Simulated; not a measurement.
Start from `I[SiH]1C[SiH2]1` and change one atom or group to get `N[SiH]1C[SiH2]1`.

PBE0-D4/def2-TZVP geometries, multiplicity 1. Each molecule was computed in one conformer, which needn't be the lowest.

Elements past krypton have def2 core potentials.  Spin–orbit coupling is left out; it splits and shifts lone-pair levels of the heavy atoms by tenths of an eV.

```
                             property  `I[SiH]1C[SiH2]1`
   LUMO energy (PBE0/def2-TZVPP) / eV              -1.17
LUMO energy (ωB97M-V/def2-TZVPP) / eV               0.62
    HOMO energy (PBE/def2-TZVPP) / eV              -5.72
    LUMO energy (PBE/def2-TZVPP) / eV              -1.99
HOMO energy (ωB97M-V/def2-TZVPP) / eV              -8.69
HOMO–LUMO gap (B3LYP/def2-TZVPP) / eV               5.18
```

**Question.** Give the same properties after the change, and the shifts. (Best estimate.)

**Answer.** The calculation gave: 
```json
{"property": "LUMO energy (PBE0/def2-TZVPP) / eV", "`N[SiH]1C[SiH2]1`": "0.05", "shift": "1.22"}
{"property": "LUMO energy (ωB97M-V/def2-TZVPP) / eV", "`N[SiH]1C[SiH2]1`": "1.73", "shift": "1.11"}
{"property": "HOMO energy (PBE/def2-TZVPP) / eV", "`N[SiH]1C[SiH2]1`": "-5.45", "shift": "0.27"}
{"property": "LUMO energy (PBE/def2-TZVPP) / eV", "`N[SiH]1C[SiH2]1`": "-0.81", "shift": "1.18"}
{"property": "HOMO energy (ωB97M-V/def2-TZVPP) / eV", "`N[SiH]1C[SiH2]1`": "-8.46", "shift": "0.23"}
{"property": "HOMO–LUMO gap (B3LYP/def2-TZVPP) / eV", "`N[SiH]1C[SiH2]1`": "6.13", "shift": "0.95"}
```

With PBE0 the HOMO rises by 0.27 eV and the LUMO rises by 1.22 eV, so the gap widens by about 0.95 eV. PBE moves the HOMO by 0.27 eV and ωB97M-V by 0.23 eV. The zero-point energy changes by 65.3 kJ/mol with +6 modes.

Positive LUMOs are unbound, so they and the gaps depend on the basis.

B3LYP here is the variant with VWN-RPA as its local correlation; programs differ in this.

Wall-clock times of runs on species here (9 to 11 atoms): PBE0-D4/def2-TZVPP single point (2 runs), 2.7 to 3.4 s each; B97M-V/def2-TZVPP single point (2 runs), 7 to 10 s each; wB97M-V/def2-TZVPP single point (2 runs), 11 to 13 s each; PBE0-D4/def2-TZVP relaxation (2 runs), 31 to 36 s each; PBE0-D4/def2-TZVP vibrational analysis (2 runs), 1.9 to 2.1 min each. They ran on 2 to 4 threads of Arm Neoverse V2 or Intel Xeon Platinum 8581C. The hosts were shared with other jobs. The program was a development build.
